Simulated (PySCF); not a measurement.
**Correlation energy of At(3+) (astatine, charge +3)**

[Xe] 4f14 5d10 6s2 6p2, high-spin 3P determinant. Calculation: PySCF 2.14, in aug-cc-pwCVTZ-DK3; scalar relativity by spin-free X2C-1e. Frozen: [Kr] 4d10 4f14; 22 electrons correlated.

MP2 pair energies summed by pair of shells (mhartree):

| pair | energy | share (%) |
| --- | --- | --- |
| 5d-5d | -287.83 | 41.9 |
| 5p-5d | -109.85 | 16.0 |
| 5d-6s | -96.97 | 14.1 |
| 5d-6p | -59.07 | 8.6 |
| 5p-5p | -31.53 | 4.6 |
| 6s-6p | -26.81 | 3.9 |
| 5s-5d | -20.10 | 2.9 |
| 5s-5p | -14.12 | 2.1 |
| 5p-6s | -13.36 | 1.9 |
| 6s-6s | -12.02 | 1.7 |
| 5p-6p | -6.96 | 1.0 |
| 6p-6p | -4.07 | 0.6 |
| 5s-5s | -2.63 | 0.4 |
| 5s-6s | -1.36 | 0.2 |
| 5s-6p | -0.76 | 0.1 |

Total MP2 correlation energy: -687.44 mhartree.

Same-spin part -242.27 and opposite-spin part -445.17 mhartree; SCS-MP2 scales them by 1/3 and 6/5 to -614.97 mhartree.

Spin-orbit coupling is strong in this species, so the high-spin LS determinant is a model state.
